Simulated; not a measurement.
Values are calculated unless marked as measured or tabulated.
Problem. Sg12+, configuration [Rn] 5f8. Level of theory: scalar-relativistic Kohn-Sham, r2SCAN, spin-polarised, spherical densities, finite nucleus; open shells are filled with parallel spins first (spin-orbit coupling, left out, can overturn this in heavy ions); meta-GGA in the generalised Kohn-Sham scheme; Fermi nuclear charge, rms radius 5.97 fm (estimated from 0.836 A^(1/3) + 0.57 fm) (a radial shooting solver on a logarithmic mesh with Libxc functionals). Some entries of the table are withheld. Estimate them.

| orbital | occ. | eigenvalue (eV) | <r^2> (bohr^2) |
|---|---|---|---|
| 1s down | 1 | -166102.3 | 0.0001702 |
| 1s up | 1 | -166102.3 | 0.0001702 |
| 2s up | 1 | -33155.37 | 0.002492 |
| 2s down | 1 | -33155.35 | 0.002492 |
| 2p up | 3 | -25890.84 | 0.002456 |
| 2p down | 3 | -25890.79 | 0.002456 |
| 3s up | 1 | -8935.048 | 0.01607 |
| 3s down | 1 | -8932.886 | 0.01607 |
| 3p up | 3 | -6974.259 | 0.01853 |
| 3p down | 3 | -6971.868 | 0.01852 |
| 3d up | 5 | -5636.204 | 0.01570 |
| 3d down | 5 | -5634.342 | 0.01570 |
| 4s up | 1 | -2643.879 | 0.07211 |
| 4s down | 1 | -2642.927 | 0.07216 |
| 4p up | 3 | -2005.546 | 0.08839 |
| 4p down | 3 | -2005.042 | 0.08841 |
| 4d up | 5 | -1493.216 | 0.09540 |
| 4d down | 5 | -1492.485 | 0.09535 |
| 4f up | 7 | -997.6200 | 0.08787 |
| 4f down | 7 | -995.8595 | 0.08781 |
| 5s up | 1 | -816.7225 | 0.2851 |
| 5s down | 1 | -811.2143 | 0.2834 |
| 5p up | 3 | -607.5672 | 0.3691 |
| 5p down | 3 | -600.3331 | 0.3674 |
| 5d up | 5 | -422.6025 | 0.4693 |
| 5d down | 5 | -414.7417 | 0.4697 |
| 6s up | 1 | (1) | (2) |
| 6s down | 1 | (3) | (4) |
| 5f up | 7 | -247.1599 | 0.6631 |
| 5f down | 1 | -239.7214 | 0.6751 |
| 6p up | 3 | (5) | 1.480 |
| 6p down | 3 | (6) | 1.508 |

Solution. 
(1) 6s up eigenvalue (eV): -293.6016
(2) 6s up <r^2> (bohr^2): 1.092
(3) 6s down eigenvalue (eV): -289.0387
(4) 6s down <r^2> (bohr^2): 1.114
(5) 6p up eigenvalue (eV): -228.2849
(6) 6p down eigenvalue (eV): -225.4554

Cost: the run behind this needed 0.37 s (wall time) on one thread (processor not recorded).
